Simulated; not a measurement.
Reactions of CH8GaNSi (`[NH2][GaH][CH2][SiH3]`).

Computed with an electronic-structure code on PBE0-D4/def2-TZVP structures; ΔE is electronic, products minus reactants. CBS: MP2 limit from def2 TZ/QZ plus the TZ coupled-cluster correction, frozen cores. This one scheme is used for every species. Functionals use def2-TZVPP. B3LYP here is the variant with VWN-RPA as its local correlation; programs differ in this. def2 core potentials past Kr. For As, Br, Ga, In, Mg, Te outer-core shells are correlated without core-valence functions, which leaves a few kJ/mol of doubt a bond. Scalar relativity is left out up to krypton. One conformer a species, not always the lowest.

```json
{"reaction": "`[NH2][GaH][CH2][SiH3]` + `[OH][MgH]` → `[MgH][O][SiH3]` + `[CH3][GaH][NH2]`", "B3LYP-D4 (kJ/mol)": "-115", "ωB97M-V (kJ/mol)": "-112"}
{"reaction": "`[NH2][GaH][CH2][SiH3]` → `N[CH2][GaH][SiH3]`", "B3LYP-D4 (kJ/mol)": "134", "ωB97M-V (kJ/mol)": "140"}
{"reaction": "`[NH2][GaH][CH2][SiH3]` + H₂O → `[OH][GaH][CH2][SiH3]` + NH₃", "B3LYP-D4 (kJ/mol)": "-20", "ωB97M-V (kJ/mol)": "-19"}
{"reaction": "`[NH2][GaH][CH2][SiH3]` + `CC[TeH]` → `CC[Te][SiH3]` + `[CH3][GaH][NH2]`", "B3LYP-D4 (kJ/mol)": "-51", "ωB97M-V (kJ/mol)": "-48"}
{"reaction": "`[NH2][GaH][CH2][SiH3]` + `[AsH2][InH2]` → `[NH2][GaH][AsH2]` + `[SiH3][CH2][InH2]`", "B3LYP-D4 (kJ/mol)": "26", "ωB97M-V (kJ/mol)": "25"}
{"reaction": "`[NH2][GaH][CH2][SiH3]` + HCl → `[SiH3][CH2][GaH][Cl]` + NH₃", "B3LYP-D4 (kJ/mol)": "-85", "ωB97M-V (kJ/mol)": "-85"}
{"reaction": "`[NH2][GaH][CH2][SiH3]` → `[CH3][GaH][NH2]` + `[SiH2]`", "B3LYP-D4 (kJ/mol)": "238", "ωB97M-V (kJ/mol)": "239"}
{"reaction": "`[NH2][GaH][CH2][SiH3]` + HBr → `[NH2][GaH][Br]` + `C[SiH3]`", "B3LYP-D4 (kJ/mol)": "-139", "ωB97M-V (kJ/mol)": "-139"}
{"reaction": "`[NH2][GaH][CH2][SiH3]` + H₂ → `[SiH3][CH2][GaH2]` + NH₃", "B3LYP-D4 (kJ/mol)": "34", "ωB97M-V (kJ/mol)": "32"}
{"reaction": "`[NH2][GaH][CH2][SiH3]` + H₂S → `[NH2][GaH][CH2]S` + SiH₄", "B3LYP-D4 (kJ/mol)": "62", "ωB97M-V (kJ/mol)": "65"}
```

Give the CCSD(T)/CBS values in the same order. (Best estimate.)

Computed: -113, 147, -14, -51, 26, -79, 245, -132, 40, 66 kJ/mol.

Largest T1 diagnostic: 0.014, for `[SiH2]`.

Wall-clock times of runs on species here (2 to 12 atoms): PBE0-D4/def2-TZVPP single point (24 runs), 0.05 to 6 s each; B3LYP-D4/def2-TZVPP single point (24 runs), 0.1 to 9 s each; B97M-V/def2-TZVPP single point (22 runs), 0.15 to 18 s each; PBE0-D4/def2-TZVP relaxation (24 runs), 0.15 s to 1.8 min each; CCSD(T)/def2-TZVPP single point (24 runs), 0.1 s to 7.5 min each; PBE0-D4/def2-TZVP vibrational analysis (22 runs), 0.15 s to 5.2 min each. They ran on 2 to 4 threads of various AMD EPYC, Arm Neoverse and Intel Xeon processors (where recorded). Some hosts were shared, and the program was a development build.
